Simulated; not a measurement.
PBE against PBE0 for [GeH5Si]+. Each level is taken at its own relaxed geometries (where no basis is named, def2-TZVP; DFT functionals carry a dispersion term only where D3 is named).

The structure compared is the lowest at PBE0 among those that both levels reach and that pass the checks made (modes over 15 cm⁻¹, clear bonding, no singlet with degenerate open orbitals and, where defined, T1 under 0.022 for singlets or 0.03 for open shells and <S²> within 0.1 of the pure value). Its geometry at PBE:

```xyz
7

Si     1.2812    -0.1323    -0.0081
Ge    -1.1112     0.1318    -0.0635
H      2.2343     0.9584     0.3513
H      1.9853    -1.4280    -0.2369
H     -1.4016    -0.2000     1.4198
H     -1.3614     1.6021    -0.4216
H     -1.6266    -0.9320    -1.0410
```
Charge +1, spin multiplicity 1.

```csv
quantity,PBE,r2SCAN,PBE0
mean Ge–H bond of the singlet (Å),1.538,1.524,[?]
mean Si–Ge bond of the singlet (Å),2.408,2.388,[?]
mean Si–H bond of the singlet (Å),1.492,1.479,[?]
highest mode of the singlet (cm⁻¹),2222,2290,[?]
harmonic zero-point energy of the singlet (kcal/mol),23.11,23.93,[?]
```

Question: Estimate the withheld PBE0 values from the levels shown.

Answer: 
- mean Ge–H bond of the singlet (Å), PBE0: 1.527
- mean Si–Ge bond of the singlet (Å), PBE0: 2.407
- mean Si–H bond of the singlet (Å), PBE0: 1.481
- highest mode of the singlet (cm⁻¹), PBE0: 2293
- harmonic zero-point energy of the singlet (kcal/mol), PBE0: 24.01

PBE − PBE0: mean Ge–H bond of the singlet (Å) +0.011; mean Si–Ge bond of the singlet (Å) +0.001; mean Si–H bond of the singlet (Å) +0.011; highest mode of the singlet (cm⁻¹) -72; harmonic zero-point energy of the singlet (kcal/mol) -0.89.

Singlets are unrestricted at PBE, r2SCAN, PBE0. Only some starts were tried; other isomers or loose complexes may lie lower. Multiplicity 3 is left out (borderline bonding at PBE0). Modes are matched by rank, not by symmetry. 

PBE0 is itself an approximate functional, so these are differences between two approximations. Differences are taken before rounding.
Bonds are judged by distance (1.2 times the sum of covalent radii, 1.32 for bridging hydrogen, 1.5 where pieces are held stiffly; atoms across a flat four-ring of two O, N, S or halogen bridges, and doubly bridged s-block atoms, are not joined).
